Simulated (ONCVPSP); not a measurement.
Cf (Z = 98): ONCV pseudisation with LDA (Perdew-Wang 92), scalar-relativistic reference atom.

californium, optimised norm-conserving Vanderbilt (ONCV), made with ONCVPSP 4.0.1 (LDA (Perdew-Wang 92), scalar-relativistic). Core [Xe] 4f14 5d10, reference 5f10 6s2 6p6 7s2. Waves: 6s+7s: rc 2.45 bohr, ncon 4, nbas 7, qcut 5.2 1/bohr, 2 projectors; 6p: rc 1.90 bohr, ncon 4, nbas 8, qcut 4 1/bohr, 1 projector; d scattering state at 0.04 Ha: rc 2.05 bohr, ncon 3, nbas 7, qcut 4.5 1/bohr, 2 projectors, debl 3.8 Ha; 5f: rc 1.10 bohr, ncon 4, nbas 8, qcut 9.3 1/bohr, 3 projectors, debl 0.7 Ha. Local part: polynomial inside 0.70 bohr (lpopt 5, dvloc0 -1 Ha). Core correction: none.

In the d channel the program set the typed energies aside and used 0.050, 3.850 Ha.

(1) Estimate the cutoffs (Ha) at which the residual kinetic energy of the hardest occupied pseudo-wave falls to 1 and 0.1 mHa per electron.

(2) Does the potential have ghost states?

(3) Which valence shell sets the plane-wave cutoff?

## Answers

(1) 213 Ha and 243 Ha.

(2) Ghosts flagged at negative energy: s at -881.6 eV, s at -49.8 eV, p at -606.2 eV, d at -192.4 eV, f at -85.1 eV; GHOST(+) flags only above 600 eV. A true bound ghost makes a file unfit for plane-wave use.

(3) 5f: 213 Ha for 1 mHa per electron, against 31 Ha for 6p.

Its largest configuration-test error is +115 meV (5f9 6s2 6p6 7s0). 1 of 4 tests not solved or not reliable.

Run time: the ONCVPSP run behind this took 4.8 s of wall time on one thread (processor not recorded).
